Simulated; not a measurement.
`[SiH2]/C=C/[SiH2]Cl` radical. Charge 0, multiplicity 2.

Z-matrix (Å, degrees):
```
Si
Cl 1 2.062
C 1 1.849 2 110.3
H 1 1.483 2 106.4 3 121.5
H 1 1.483 2 108.4 3 -119.3
C 3 1.348 1 122.3 2 -118.8
H 3 1.090 1 118.8 2 62.1
Si 6 1.835 3 124.4 1 177.7
H 6 1.091 3 118.3 1 1.9
H 8 1.485 6 112.7 3 19.7
H 8 1.485 6 113.9 3 150.5
```

Question: List the harmonic frequencies (cm⁻¹, unscaled) at PBE0-D4/def2-TZVP. (Estimate.)

Answer: the program gave: 54, 93, 154, 218, 241, 263, 508, 541, 567, 615, 694, 754, 771, 821, 863, 915, 943, 1023, 1191, 1304, 1551, 2215, 2234, 2244, 2245, 3118, 3130.

Question: Is this a minimum?

Answer: Yes, all 27 modes are real.

Question: Give the ideal-gas thermochemistry at 298.15 K and 1 bar (rigid rotor, harmonic oscillator; point group C1, symmetry number 1).

Answer: Zero-point energy 175.1 kJ/mol; H(298) − E = 198.2 kJ/mol; entropy 377.9 J/(mol·K), of which translation 168.7, rotation 119.7, vibration 83.6, electronic 5.8; G(298) − E = 85.6 kJ/mol. Modes under 100 cm⁻¹ are hindered rotations or soft bends, so the harmonic entropy is rough.

Question: Rotational constants (cm⁻¹)?

Answer: 0.2692, 0.02619, 0.02481.

Wall-clock times of runs on this molecule (11 atoms): PBE0-D4/def2-TZVP relaxation, 30 s; PBE0-D4/def2-TZVP vibrational analysis, 3.5 min. They ran on one NVIDIA H100 GPU, with 2 threads (processor not recorded). Some GPUs were shared, and the program was a development build.
